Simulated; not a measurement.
Results of a calculation; reference values are marked as such.
Ac35+, configuration [Kr] 4d10 4f8. Level of theory: scalar-relativistic Kohn-Sham, BLYP, spin-polarised, spherical densities, finite nucleus; open shells are filled with parallel spins first (spin-orbit coupling, left out, can overturn this in heavy ions); Fermi nuclear charge, rms radius 5.6697 fm (a radial shooting solver on a logarithmic mesh with Libxc functionals).

Normalised radial functions P(r) = r R(r), r in bohr:

r	4f up	5s down
0.001217	0.0000	0.1831
0.001585	0.0000	0.2148
0.002048	0.0000	0.2475
0.002645	0.0000	0.2803
0.003417	0.0000	0.3100
0.004413	0.0000	0.3317
0.005701	0.0000	0.3383
0.007423	0.0001	0.3192
0.009589	0.0003	0.2643
0.01239	0.0008	0.1637
0.016	0.0019	0.0133
0.02067	0.0047	-0.1761
0.0267	0.0112	-0.3687
0.03477	0.0268	-0.4996
0.04491	0.0599	-0.4699
0.05801	0.1274	-0.2195
0.07494	0.2549	0.2148
0.0968	0.4732	0.6251
0.125	0.8015	0.6785
0.1615	1.2152	0.1702
0.2103	1.6238	-0.6574
0.2717	1.8302	-0.9992
0.3509	1.7042	-0.3440
0.4533	1.2606	0.8872
0.5856	0.6990	1.5935
0.7564	0.2667	1.2688
0.985	0.0596	0.5258
1.272	0.0072	0.1101
1.644	0.0004	0.0097

4f up: eigenvalue -1438.4 eV, 0 radial nodes, <r> = 0.336 bohr, 90 % of the charge inside 0.508 bohr. 5s down (empty): eigenvalue -1212.7 eV, 4 radial nodes at r = 0.0163, 0.0666, 0.171, 0.378 bohr, <r> = 0.609 bohr, 90 % of the charge inside 0.848 bohr.

The run behind this took 0.21 s on one thread (processor not recorded).
